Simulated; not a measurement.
The numbers below are computed, except where a source is named.
Species: neutral americium. Configuration: [Rn] 5f5.5 7s2 7p1.5 (fractional occupations, a model configuration).

Level of theory: scalar-relativistic Kohn-Sham, r2SCAN, spin-unpolarised, spherical densities, finite nucleus; meta-GGA in the generalised Kohn-Sham scheme; Fermi nuclear charge, rms radius 5.9048 fm (a radial shooting solver on a logarithmic mesh with Libxc functionals).

Energy parts (eV):
part                       energy
total                  -826392.00
kinetic                 984080.67
electron-nucleus      -2102141.70
Hartree                 305271.81
exchange-correlation    -13602.78

Orbitals (lengths in bohr, moments of r in powers of bohr; <r^-3> diverges for s and p1/2; r(max) is where P^2 peaks):
orbital  occ.  eigenvalue (eV)   <1/r>    r(max)  <r^-3>
1s          2        -125549.4   130.0  0.007661       -
2s          2        -23814.13   30.69   0.04594       -
2p          6        -19567.25   25.17   0.03961   54530
3s          2        -6098.822   11.29    0.1302       -
3p          6        -4924.950   9.747    0.1338   13420
3d         10        -3951.265   8.998    0.1097    1443
4s          2        -1599.864   4.931    0.2896       -
4p          6        -1215.584   4.310    0.3108    3591
4d         10        -843.4159   3.890    0.3136   354.7
4f         14        -456.0373   3.547    0.2714   80.21
5s          2        -369.0419   2.239    0.5979       -
5p          6        -248.6219   1.928    0.6645   872.6
5d         10        -124.5458   1.614    0.7453   71.93
5f        5.5         -11.8391   1.077    0.9407   8.145
6s          2         -61.0258  0.9665     1.260       -
6p          6         -31.3521  0.7720     1.499   146.5
7s          2          -6.7142  0.3428     3.171       -
7p        1.5          -2.4229  0.2480     4.249   12.37

The highest occupied level is 7p at -2.423 eV. The electron density at the nucleus is 8.749e+06 e/bohr^3 (large components only). Summed over all electrons, <r^2> = 121.9 bohr^2, which gives a Langevin (diamagnetic) susceptibility term of -96.5 x 10^-6 cm^3/mol. The density falls to 0.001 e/bohr^3 at r = 5.72 bohr.

Time and hardware: the calculation behind this took 0.17 s of wall time on one thread (processor not recorded).
